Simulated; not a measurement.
Values are calculated unless marked as measured or tabulated.
Ionisation of Bk2+, [Rn] 5f9, to Bk3+, [Rn] 5f8, under several functionals. Scalar-relativistic Kohn-Sham, spin-polarised, spherical densities, finite nucleus; open shells are filled with parallel spins first (spin-orbit coupling, left out, can overturn this in heavy ions); a radial shooting solver on a logarithmic mesh with Libxc functionals.

functional                          E(Bk2+) (hartree)  Exc (hartree)  IE (eV)  -e(HOMO) (eV)  <r> HOMO (bohr)  IE error (eV)
exchange-only PBE                         -32041.4816      -513.5054   21.251         14.616            1.264         -0.349
r2SCAN                                    -32051.3943      -519.9738   21.800         15.134            1.254         +0.200
B86b exchange with PBE correlation        -32049.4664      -521.5553   22.732         15.983            1.248         +1.132
exchange-only B88                         -32043.6072      -515.6213   21.252         14.598            1.261         -0.348
revPBE                                    -32048.1581      -520.2778   22.642         15.892            1.249         +1.042
XLYP                                      -32050.3494      -522.3862   22.618         15.895            1.255         +1.018

NIST Atomic Spectra Database: 21.6 eV (semi-empirical). Closest: r2SCAN. The Delta-SCF values span 1.48 eV, the total energies 9.91 hartree. The highest occupied level is 5f. Open shells are spherical and high-spin; term and fine-structure splittings are not resolved. Spin-orbit splitting is averaged out at the scalar-relativistic level.

Time and hardware: 12 timed runs behind this took 0.32 to 0.37 s of wall time each (median 0.34 s), on one thread (processor not recorded).
